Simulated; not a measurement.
Reactions of `[SiH3][Si]1(P)CC1`.

Program: an electronic-structure code. Geometries: PBE0-D4/def2-TZVP. ΔE: electronic, gas phase. CBS: MP2 limit from def2 TZ/QZ plus the TZ coupled-cluster correction, frozen cores. This one scheme is used for every species. def2 core potentials past Kr. For In, Sb outer-core shells are correlated without core-valence functions, which leaves a few kJ/mol of doubt a bond. Each species was taken in one conformer, which may not be the lowest.

```tsv
reaction	MP2/CBS(def2) (kJ/mol)
`[SiH3][Si]1(P)CC1` + `O[SiH](S)Cl` → `[SiH3]O[SiH](S)Cl` + `P[SiH]1CC1`	-97
`[SiH3][Si]1(P)CC1` + `[CH3][SbH2]` → `[CH3][SbH][SiH3]` + `P[SiH]1CC1`	-33
`[SiH3][Si]1(P)CC1` + `C[SiH2]O` → `C[SiH](O)P` + `[SiH3][SiH]1CC1`	5
`[SiH3][Si]1(P)CC1` + `CC(O)S` → `CC(O)SP` + `[SiH3][SiH]1CC1`	1
`[SiH3][Si]1(P)CC1` → `P[SiH]1CC1` + `[SiH2]`	263
`[SiH3][Si]1(P)CC1` + CH₄ → `C[Si]1([SiH3])CC1` + PH₃	37
`[SiH3][Si]1(P)CC1` + `O[SiH3]` → `[SiH3]OP` + `[SiH3][SiH]1CC1`	45
`[SiH3][Si]1(P)CC1` + H–F → `F[Si]1([SiH3])CC1` + PH₃	-83
`[SiH3][Si]1(P)CC1` + H₂O → `O[Si]1([SiH3])CC1` + PH₃	-45
`[SiH3][Si]1(P)CC1` + `[OH][In]([Cl])[Cl]` → `[SiH3][O][In]([Cl])[Cl]` + `P[SiH]1CC1`	-94
```

Task: Give the CCSD(T)/CBS values in the same order. (An estimate is asked.)

Result: the program gave: -93, -26, 2, 3, 246, 33, 40, -89, -49, -90 kJ/mol.

Largest T1 diagnostic: 0.014, for `[OH][In]([Cl])[Cl]`.

Wall times of runs on species here (2 to 15 atoms): PBE0-D4/def2-TZVP relaxation (23 runs), 0.76 s to 4.2 min each; PBE0-D4/def2-TZVP vibrational analysis (19 runs), 0.8 s to 3.8 min each. They ran on 2 to 4 threads of various AMD EPYC, Arm Neoverse and Intel Xeon processors (where recorded). Some hosts were shared, so the times are rough. The program was a development build.
